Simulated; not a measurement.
One change: `C[O][SnH]([CH3])[O]CC(F)(F)F` becomes `FC(F)(F)COBCl`.

PBE0-D4/def2-TZVP geometries, multiplicity 1. Each molecule was computed in one conformer, which needn't be the lowest.

Elements past krypton have def2 core potentials.

| property | `C[O][SnH]([CH3])[O]CC(F)(F)F` |
| --- | --- |
| LUMO energy (PBE/def2-TZVPP) / eV | -1.20 |
| HOMO–LUMO gap (PBE0/def2-TZVPP) / eV | 7.54 |
| LUMO energy (PBE0/def2-TZVPP) / eV | -0.23 |
| HOMO–LUMO gap (B3LYP/def2-TZVPP) / eV | 6.97 |
| size of the dipole moment (PBE/def2-TZVPP) / D | 2.50 |
| HOMO–LUMO gap (PBE/def2-TZVPP) / eV | 5.00 |

Q: What does the change do to each property? (Best estimate.)

A: the program gave:
```json
{"property": "LUMO energy (PBE/def2-TZVPP) / eV", "`FC(F)(F)COBCl`": "-1.70", "shift": "-0.50"}
{"property": "HOMO–LUMO gap (PBE0/def2-TZVPP) / eV", "`FC(F)(F)COBCl`": "8.41", "shift": "0.87"}
{"property": "LUMO energy (PBE0/def2-TZVPP) / eV", "`FC(F)(F)COBCl`": "-0.73", "shift": "-0.50"}
{"property": "HOMO–LUMO gap (B3LYP/def2-TZVPP) / eV", "`FC(F)(F)COBCl`": "7.91", "shift": "0.94"}
{"property": "size of the dipole moment (PBE/def2-TZVPP) / D", "`FC(F)(F)COBCl`": "2.13", "shift": "-0.37"}
{"property": "HOMO–LUMO gap (PBE/def2-TZVPP) / eV", "`FC(F)(F)COBCl`": "5.99", "shift": "0.99"}
```

With PBE0 the HOMO falls by 1.37 eV and the LUMO falls by 0.50 eV, so the gap widens by about 0.87 eV. PBE moves the HOMO by -1.48 eV and ωB97M-V by -1.26 eV. Dipoles are sizes alone; their direction can turn.

B3LYP here is the variant with VWN-RPA as its local correlation; programs differ in this.

Positive LUMOs are unbound, so they and the gaps depend on the basis.

Wall-clock times of runs on species here (11 to 19 atoms): PBE0-D4/def2-TZVPP single point (2 runs), 2.8 to 5.5 s each; B97M-V/def2-TZVPP single point (2 runs), 3.6 to 9.5 s each; wB97M-V/def2-TZVPP single point (2 runs), 5.5 to 19 s each; PBE0-D4/def2-TZVP relaxation (2 runs), 62 to 80 s each. They ran on one NVIDIA H100 GPU, with 3 to 6 threads (processor not recorded). Some GPUs were shared, and the program was a development build.
